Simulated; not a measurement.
Ionisation ladder of radium, from Ra22+ to Ra43+. Each ion is in the ground configuration listed by NIST, and IE = E(next ion) - E(this ion). Method: non-relativistic Kohn-Sham, TPSS, spin-polarised, spherical densities, point nucleus; open shells are filled with parallel spins first (spin-orbit coupling, left out, can overturn this in heavy ions); meta-GGA in the generalised Kohn-Sham scheme; relativity is left out, which matters for an element this heavy; computed with a radial shooting solver on a logarithmic mesh with Libxc functionals.

species           configuration  IE, Delta-SCF (eV)  -e(HOMO) (eV)     HOMO  <r> HOMO (bohr)  IE, NIST (eV)    kind  error (eV)
Ra22+    [Kr] 4d10 4f14 5s2 5p4              600.69         587.19  5p down            0.776            630  theory       -29.3
Ra23+    [Kr] 4d10 4f14 5s2 5p3              636.36         622.12    5p up            0.770            660  theory       -23.6
Ra24+    [Kr] 4d10 4f14 5s2 5p2              664.77         650.59    5p up            0.764            740  theory       -75.2
Ra25+    [Kr] 4d10 4f14 5s2 5p1              692.85         678.90    5p up            0.758            770  theory       -77.2
Ra26+        [Kr] 4d10 4f14 5s2              771.05         756.69       5s            0.734            860  theory       -89.0
Ra27+        [Kr] 4d10 4f14 5s1              803.40         788.89    5s up            0.729            900  theory       -96.6
Ra28+            [Kr] 4d10 4f14              1041.8         1013.4       4f            0.365            970  theory       +71.8
Ra29+            [Kr] 4d10 4f13              1099.3         1070.4  4f down            0.361           1040  theory       +59.3
Ra30+            [Kr] 4d10 4f12              1157.8         1128.4  4f down            0.357           1110  theory       +47.8
Ra31+            [Kr] 4d10 4f11              1217.3         1187.4  4f down            0.353           1180  theory       +37.3
Ra32+            [Kr] 4d10 4f10              1277.7         1247.3  4f down            0.349           1250  theory       +27.7
Ra33+             [Kr] 4d10 4f9              1339.0         1308.2  4f down            0.345           1320  theory       +19.0
Ra34+             [Kr] 4d10 4f8              1401.3         1370.0  4f down            0.342           1390  theory       +11.3
Ra35+             [Kr] 4d10 4f7              1481.2         1448.9    4f up            0.336           1460  theory       +21.2
Ra36+             [Kr] 4d10 4f6              1546.4         1513.7    4f up            0.333           1530  theory       +16.4
Ra37+             [Kr] 4d10 4f5              1612.6         1579.4    4f up            0.330           1610  theory        +2.6
Ra38+             [Kr] 4d10 4f4              1679.6         1646.0    4f up            0.327           1680  theory        -0.4
Ra39+             [Kr] 4d10 4f3              1747.6         1713.5    4f up            0.324           1750  theory        -2.4
Ra40+             [Kr] 4d10 4f2              1816.4         1781.8    4f up            0.321           1820  theory        -3.6
Ra41+             [Kr] 4d10 4f1              1886.0         1851.0    4f up            0.318           1880  theory        +6.0
Ra42+                 [Kr] 4d10              2220.1         2187.9       4d            0.344           2208  theory       +12.1
Ra43+                  [Kr] 4d9              2284.8         2252.4  4d down            0.342           2271  theory       +13.8

Reference values: NIST Atomic Spectra Database (exp. = measured, semi-emp. = semi-empirical, theory = theoretical value adopted there). The ionisation energy per charge of the ion left behind rises most, in proportion, at Ra28+ ([Kr] 4d10 4f14), from 28.693 to 35.925 eV. Relativity is left out here, which matters for elements this heavy. Open shells are spherical and high-spin; term and fine-structure splittings are not resolved.

Timing: 23 timed runs behind this took 0.13 to 0.24 s of wall time each (median 0.18 s), on one thread (processor not recorded).
